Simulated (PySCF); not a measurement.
Ground-state electric properties of a mixed set of molecules.

All values: CAM-B3LYP/def2-SVPD (PySCF) at GFN2-xTB geometries, gas phase, one conformer each. Core orbitals are frozen in the response; Δα² is half the sum of the squared differences of the principal polarisabilities.

**Question.** Rank by HOMO–LUMO gap, highest first.
A. `CNC[Si@@H](N)OC`
B. `C[SiH2][Si@@H](F)Cl`
C. `CC(C)[Si](N)(N)O`
D. `Cc1ncpc(C)c1Cl`
E. `C(PC=C)C`
F. `C1CPCC1`

**Answer.** B (9.83 eV), C (9.62 eV), F (9.30 eV), E (8.83 eV), A (8.31 eV), D (7.60 eV).

**Question.** Rank by mean static polarisability, highest first.
A. `Cc1ncpc(C)c1Cl`
B. `C1CCCP1`
C. `CC(C)[Si](N)(N)O`
D. `C=CPCC`
E. `CCN[Si@@H](O)NC`
F. `C#CC[Si@H](C)C#N`

**Answer.** A (17.10 Å³), F (12.63 Å³), E (12.10 Å³), C (11.87 Å³), D (11.39 Å³), B (10.42 Å³).

**Question.** Rank by HOMO energy, highest first.
A. `C[SiH2][Si@@H](F)Cl`
B. `CC1=PC=NC(C)=C1Cl`
C. `C(PCC)=C`
D. `C[Si@@H](CC#C)C#N`
E. `CC(C)[Si](N)(N)O`
F. `C[Si@@H](O)NCCN`

**Answer.** C (-7.89 eV), F (-8.11 eV), B (-8.37 eV), E (-8.79 eV), D (-9.24 eV), A (-9.77 eV).

All values together:

| SMILES | formula | μ (D) | HOMO (eV) | LUMO (eV) | α (Å³) | Δα (Å³) | electrons | α per electron (Å³) |
| --- | --- | --- | --- | --- | --- | --- | --- | --- |
| CCN[Si@@H](O)NC | C3H12N2OSi | 1.71 | -8.04 | 1.17 | 12.10 | 2.68 | 66 | 0.183 |
| CNC[Si@@H](N)OC | C3H12N2OSi | 1.72 | -7.33 | 0.98 | 12.23 | 2.96 | 66 | 0.185 |
| CC(C)[Si](N)(N)O | C3H12N2OSi | 0.45 | -8.79 | 0.83 | 11.87 | 1.40 | 66 | 0.180 |
| C=CPCC | C4H9P | 1.22 | -7.89 | 0.95 | 11.39 | 5.21 | 48 | 0.237 |
| C[SiH2][Si@@H](F)Cl | CH6ClFSi2 | 2.38 | -9.77 | 0.06 | 11.69 | 3.01 | 66 | 0.177 |
| Cc1ncpc(C)c1Cl | C6H7ClNP | 1.04 | -8.37 | -0.77 | 17.10 | 9.84 | 82 | 0.209 |
| C1CCPC1 | C4H9P | 1.50 | -8.10 | 1.20 | 10.42 | 1.96 | 48 | 0.217 |
| C#CC[Si@H](C)C#N | C5H7NSi | 3.53 | -9.24 | 0.63 | 12.63 | 6.36 | 58 | 0.218 |
| C[Si@@H](O)NCCN | C3H12N2OSi | 2.27 | -8.11 | 1.12 | 12.28 | 2.58 | 66 | 0.186 |

Conformers: `[CH3:1][CH2:2][NH:3][Si@@H:4]([OH:5])[NH:6][CH3:7]` with C1–C2–N3–Si4 -80°, C2–N3–Si4–O5 177°, N3–Si4–O5–H 58°, N3–Si4–N6–C7 -173°; `[CH3:1][NH:2][CH2:3][Si@@H:4]([NH2:5])[O:6][CH3:7]` with C1–N2–C3–Si4 65°, N2–C3–Si4–N5 39°, C3–Si4–N5–H -62° and 78°, C3–Si4–O6–C7 178°; `[CH3:1][CH:2]([CH3:3])[Si:4]([NH2:5])([NH2:6])[OH:7]` with C1–C2–Si4–N5 -178°, C2–Si4–N5–H 179° and 47°, C2–Si4–N6–H 55° and -172°, C2–Si4–O7–H 65°; `[CH2:1]=[CH:2][PH:3][CH2:4][CH3:5]` with C1–C2–P3–C4 120°, C2–P3–C4–C5 -168°; `[CH3:1][SiH2:2][Si@@H:3]([F:4])[Cl:5]` with C1–Si2–Si3–F4 -117°; `[CH2:1]1[CH2:2][CH2:3][PH:4][CH2:5]1` with C5–C1–C2–C3 -47°, C1–C2–C3–P4 26°, C2–C3–P4–C5 0°, C3–P4–C5–C1 -26°; `[CH:1]#[C:2][CH2:3][Si@H:4]([CH3:5])[C:6]#[N:7]` with C2–C3–Si4–C5 -60°; `[CH3:1][Si@@H:2]([OH:3])[NH:4][CH2:5][CH2:6][NH2:7]` with C1–Si2–O3–H 176°, C1–Si2–N4–C5 69°, Si2–N4–C5–C6 -82°, N4–C5–C6–N7 176°, C5–C6–N7–H -179° and 62°.

**Question.** How closely does the mean polarisability follow the number of electrons in this set?

**Answer.** The correlation coefficient is 0.81; α per electron runs from 0.177 to 0.237 Å³.

Run times: 9 timed runs behind this (TDDFT CAM-B3LYP/def2-SVPD; inputs of 11 to 19 atoms) took 14 s to 2.6 min of wall time each (median 79 s), on one thread of various Arm Neoverse processors (where recorded). Some hosts were shared, so the times are rough.
